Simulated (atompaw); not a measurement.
## Scattering properties, PAW (atompaw) potential for Ag

```
Element                 : silver (Ag)
Generator               : atompaw 4.2.0.5
Type                    : PAW
Functional              : LDA (PW92)
Relativity              : scalar-relativistic
Frozen core             : [Kr]
Valence charge          : 11
Reference configuration : 4d10 5s0.5 5p0 (charge +0.5)
Partial waves           : 5s (bound): rc 1.95 bohr; 5s channel at 1.6 Ry: rc 2.60 bohr; 5p (bound, empty): rc 2.60 bohr; 5p channel at 0.15 Ry: rc 2.60 bohr; 4d (bound): rc 2.00 bohr; 4d channel at -0.5 Ry: rc 2.60 bohr
Local potential         : bessel scheme, radius 2.00 bohr
Core correction         : smooth core density matched at 2.10 bohr
Augmentation charge     : sinc compensation charge, radius 2.15 bohr; PAW radius 2.60 bohr; waves and projectors: custom rrkj gramschmidtortho
```

The phase is arctan(r·u′/u) with u = r·R(r), unwrapped; energies in Ry, scanned from -3 to 5 Ry. A pole is an energy at which the radial function vanishes at the test radius. The pseudo phase is shifted by a multiple of π to meet the all-electron one at the reference energy, and phase errors are pseudo minus all-electron; the curves can meet again beyond the range given. Levels narrower than the energy grid can be missing from the lists of poles.

```tsv
channel	radius (bohr)	reference energy (Ry)	poles, all-electron	poles, pseudo	unbroken range about the reference energy with phases within 0.05 rad	phase error 1 Ry above the reference energy (rad)
s	2.62	-0.59	1.42	1.42, 3.70	below 3.2	-0.000
p	2.62	-0.26	2.65	2.52	below 3.3	-0.000
d	2.62	-0.85	-0.64, 4.94	-0.64, 2.77	below 1.2	+0.001
```

Phases in the s channel:

```
E (Ry)  all-electron  pseudo
 -3.00         1.288   1.287
 -2.52         1.244   1.242
 -2.04         1.171   1.171
 -1.56         1.036   1.035
 -1.08         0.700   0.699
 -0.60        -0.269  -0.269
 -0.12        -1.088  -1.089
  0.36        -1.363  -1.363
  0.84        -1.485  -1.486
  1.32        -1.558  -1.558
  1.80        -1.611  -1.611
  2.28        -1.657  -1.658
  2.76        -1.702  -1.709
  3.24        -1.754  -1.806
  3.72        -1.825  -4.736
  4.20        -1.938  -4.907
  4.68        -2.168  -5.006
```

Time and hardware: the atompaw run behind this took 2 s of wall time on one thread (processor not recorded).
